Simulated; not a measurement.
Reactions of BGeH7OSi (`BO[SiH2][GeH3]`).

Program: an electronic-structure code. Geometries: PBE0-D4/def2-TZVP. ΔE: electronic, gas phase. CCSD(T)/CBS adds triple-zeta CCSD(T) − MP2 to the extrapolated MP2 energy (def2 sets, frozen cores). This one scheme is used for every species. Functionals use def2-TZVPP. For Ge outer-core shells are correlated without core-valence functions, which leaves a few kJ/mol of doubt a bond. Scalar relativity is left out up to krypton. One conformer a species, not always the lowest. Close contacts that the SMILES don't draw, and that count in the energies: H···Al 2.01 Å in `B[CH](B)[AlH2]`.

```
                                                               reaction  ωB97M-V (kcal/mol)  CCSD(T)/CBS(def2) (kcal/mol)
  `BO[SiH2][GeH3]` + `CO[SiH](O)F` → `CO[SiH](F)[O][GeH3]` + `BO[SiH3]`                -6.6                          -6.3
          `BO[SiH2][GeH3]` + `CC1=CO1` → `[GeH3][C]1=CO1` + `BO[SiH2]C`                -4.6                          -6.0
           `BO[SiH2][GeH3]` + dimethyl ether → `BCOC` + `O[SiH2][GeH3]`                33.0                          33.4
                        `BO[SiH2][GeH3]` + H–F → `F[SiH2][GeH3]` + `BO`               -11.2                          -9.7
`BO[SiH2][GeH3]` + `O[SiH](Cl)Cl` → `Cl[SiH](Cl)[O][GeH3]` + `BO[SiH3]`                -7.2                          -7.0
                         `BO[SiH2][GeH3]` + CH₃SH → `BO[SiH2]SC` + GeH₄               -13.6                         -13.1
                   `BO[SiH2][GeH3]` + CH₃SH → `C[S][GeH3]` + `BO[SiH3]`                -7.4                          -7.3
                    `BO[SiH2][GeH3]` + `C=N` → `BN=C` + `O[SiH2][GeH3]`                 4.7                           5.6
 `BO[SiH2][GeH3]` + `B[CH2][AlH2]` → `B[CH](B)[AlH2]` + `O[SiH2][GeH3]`                19.1                          19.1
    `BO[SiH2][GeH3]` + `O[SiH](O)F` → `O[SiH](F)[O][GeH3]` + `BO[SiH3]`                -6.4                          -6.1
```

Largest T1 diagnostic: 0.029, for `CC1=CO1`, so its coupled-cluster energy is less sure.

Wall-clock times of runs on species here (2 to 13 atoms): PBE0-D4/def2-TZVPP single point (25 runs), 0.15 to 8.5 s each on 2 to 4 threads, plus one NVIDIA H100 GPU for one of the runs; PBE0-D4/def2-TZVP vibrational analysis (22 runs), 1.2 s to 3.3 min each on 2 to 4 threads, plus one NVIDIA H100 GPU for one of the runs. They ran on various AMD EPYC, Arm Neoverse and Intel Xeon processors (where recorded). Some hosts and some GPUs were shared, so the times are rough. The program was a development build.
